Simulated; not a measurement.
Program: an electronic-structure code.

The input (input.yaml):

```yaml
crystal:
  periodic: [false, false, false]
  atoms:
    - { symbol: Si, position_ang: [0.044685, -0.020657, 0.234778] }
    - { symbol: H, position_ang: [-0.21387, -0.255824, 1.686665] }
    - { symbol: "N", position_ang: [1.764053, 0.186217, 0.169272] }
    - { symbol: H, position_ang: [2.347384, -0.34557, 0.80338] }
    - { symbol: H, position_ang: [2.22627, 0.325238, -0.721595] }
    - { symbol: "N", position_ang: [-0.56374, 1.376541, -0.572978] }
    - { symbol: H, position_ang: [-1.554724, 1.44959, -0.763289] }
    - { symbol: H, position_ang: [-0.149754, 2.28002, -0.384536] }
    - { symbol: "N", position_ang: [-0.790735, -1.329995, -0.534001] }
    - { symbol: H, position_ang: [-0.818806, -2.232565, -0.076009] }
    - { symbol: H, position_ang: [-0.756062, -1.432995, -1.541386] }
basis:
  gaussian: { orbitals: "6-31G*" }
hamiltonian:
  xc: b3lyp
  dispersion: d4
neb:
  order_check: false
  images: 0
  f_tol: 0.05
  max_iterations: 8
  spring: 50.0
  final_atoms:
    - { symbol: Si, position_ang: [-1.19877899, 0.06973475, 0.48220697] }
    - { symbol: H, position_ang: [2.05407014, -0.01074617, 1.61041317] }
    - { symbol: "N", position_ang: [2.22526283, -0.05030971, 0.60622716] }
    - { symbol: H, position_ang: [1.6927515, -0.85037488, 0.26618453] }
    - { symbol: H, position_ang: [1.75477334, 0.76421141, 0.21288112] }
    - { symbol: "N", position_ang: [-0.82182276, 1.34743806, -0.63260214] }
    - { symbol: H, position_ang: [-0.57603698, 1.2615765, -1.6142396] }
    - { symbol: H, position_ang: [-0.93087859, 2.31575207, -0.35833497] }
    - { symbol: "N", position_ang: [-0.91358499, -1.30371447, -0.54252047] }
    - { symbol: H, position_ang: [-1.08771859, -2.24136302, -0.20317999] }
    - { symbol: H, position_ang: [-0.66333589, -1.30220455, -1.5267348] }
  initial_path:
    images:
      - { positions_ang: [[0.044685, -0.020657, 0.234778], [-0.21387, -0.255824, 1.686665], [1.764053, 0.186217, 0.169272], [2.347384, -0.34557, 0.80338], [2.22627, 0.325238, -0.721595], [-0.56374, 1.376541, -0.572978], [-1.554724, 1.44959, -0.763289], [-0.149754, 2.28002, -0.384536], [-0.790735, -1.329995, -0.534001], [-0.818806, -2.232565, -0.076009], [-0.756062, -1.432995, -1.541386]] }
      - { positions_ang: [[0.03330812, -0.01624886, 0.1758894], [0.04240048, -0.19605796, 1.62673411], [1.81027209, 0.14051054, 0.25880699], [2.37416848, -0.48634661, 0.68683], [2.28090002, 0.47568444, -0.44866405], [-0.63905602, 1.40344768, -0.57764371], [-1.63683539, 1.44366423, -0.79261863], [-0.19994256, 2.3123318, -0.45015047], [-0.80417127, -1.3689203, -0.55833319], [-0.95881098, -2.20308609, -0.04851959], [-0.76753196, -1.50497886, -1.57202985]] }
      - { positions_ang: [[0.02193123, -0.01184072, 0.11700079], [0.29867096, -0.13629191, 1.56680322], [1.85649117, 0.09480408, 0.34834198], [2.40095295, -0.62712323, 0.57028], [2.33553003, 0.62613087, -0.1757331], [-0.71437204, 1.43035436, -0.58230942], [-1.71894678, 1.43773845, -0.82194826], [-0.25013112, 2.3446436, -0.51576493], [-0.81760754, -1.40784559, -0.58266539], [-1.09881595, -2.17360719, -0.02103019], [-0.77900192, -1.57696272, -1.6026737]] }
      - { positions_ang: [[0.01055435, -0.00743259, 0.05811219], [0.55494144, -0.07652587, 1.50687233], [1.90271026, 0.04909762, 0.43787697], [2.42773743, -0.76789984, 0.45373], [2.39016005, 0.77657731, 0.09719786], [-0.78968807, 1.45726104, -0.58697513], [-1.80105816, 1.43181268, -0.85127789], [-0.30031968, 2.3769554, -0.5813794], [-0.83104381, -1.44677089, -0.60699758], [-1.23882093, -2.14412828, 0.00645922], [-0.79047187, -1.64894658, -1.63331756]] }
      - { positions_ang: [[-0.00082253, -0.00302445, -0.00077642], [0.81121192, -0.01675982, 1.44694144], [1.94892935, 0.00339116, 0.52741196], [2.45452191, -0.90867646, 0.33718], [2.44479006, 0.92702374, 0.37012881], [-0.86500409, 1.48416772, -0.59164084], [-1.88316955, 1.42588691, -0.88060753], [-0.35050824, 2.4092672, -0.64699386], [-0.84448007, -1.48569618, -0.63132978], [-1.37882591, -2.11464938, 0.03394862], [-0.80194183, -1.72093045, -1.66396141]] }
      - { positions_ang: [[-0.30031165, 0.01516535, 0.11996943], [1.12192647, -0.01525641, 1.48780937], [2.01801272, -0.01003406, 0.54711576], [2.2640793, -0.89410106, 0.31943113], [2.27228588, 0.88632066, 0.33081689], [-0.85420876, 1.4499853, -0.60188116], [-1.55638641, 1.3848093, -1.06401554], [-0.49560083, 2.38588842, -0.57482914], [-0.8617563, -1.44020075, -0.60912745], [-1.30604908, -2.14632779, -0.02533353], [-0.76729035, -1.61624897, -1.62965476]] }
      - { positions_ang: [[-0.59980076, 0.03335515, 0.24071528], [1.43264103, -0.013753, 1.52867731], [2.08709609, -0.02345927, 0.56681956], [2.0736367, -0.87952567, 0.30168227], [2.0997817, 0.84561758, 0.29150497], [-0.84341343, 1.41580289, -0.61212149], [-1.22960327, 1.3437317, -1.24742356], [-0.64069342, 2.36250964, -0.50266442], [-0.87903253, -1.39470533, -0.58692512], [-1.23327225, -2.1780062, -0.08461568], [-0.73263886, -1.5115675, -1.5953481]] }
      - { positions_ang: [[-0.89928988, 0.05154495, 0.36146112], [1.74335558, -0.01224958, 1.56954524], [2.15617946, -0.03688449, 0.58652336], [1.8831941, -0.86495027, 0.2839334], [1.92727752, 0.80491449, 0.25219304], [-0.8326181, 1.38162048, -0.62236181], [-0.90282012, 1.3026541, -1.43083158], [-0.785786, 2.33913085, -0.4304997], [-0.89630876, -1.3492099, -0.5647228], [-1.16049542, -2.20968461, -0.14389783], [-0.69798738, -1.40688603, -1.56104145]] }
      - { positions_ang: [[-1.19877899, 0.06973475, 0.48220697], [2.05407014, -0.01074617, 1.61041317], [2.22526283, -0.05030971, 0.60622716], [1.6927515, -0.85037488, 0.26618453], [1.75477334, 0.76421141, 0.21288112], [-0.82182276, 1.34743806, -0.63260214], [-0.57603698, 1.2615765, -1.6142396], [-0.93087859, 2.31575207, -0.35833497], [-0.91358499, -1.30371447, -0.54252047], [-1.08771859, -2.24136302, -0.20317999], [-0.66333589, -1.30220455, -1.5267348]] }
```

Run as:

```bash
$ dft run input.yaml --threads 1 --pin off --max-ram 2048MiB --backend cpu --events-out ev --progress --plain --runs-dir out
```

Task: What does the program answer?

Result: The input was rejected before any iteration.

```
Error: 2 input errors — fix all and re-run
  1. invalid value for `neb.images`: must be ≥ 1; got 0
  2. invalid value for `neb.initial_path`: its number of entries is 9 where neb.images is 0 — a listed band holds both endpoints and every movable image in path order, neb.images + 2 = 2 entries, and is never re-spaced: set neb.images to 7, or list 2 entries
```

Cost: the B3LYP-D4/6-31G* path search behind this (11 atoms in its input) lasted 0.02 s of wall time on one thread of AMD EPYC 9R45 (Zen 5). The host was shared, so the time is rough. The program was a development build.
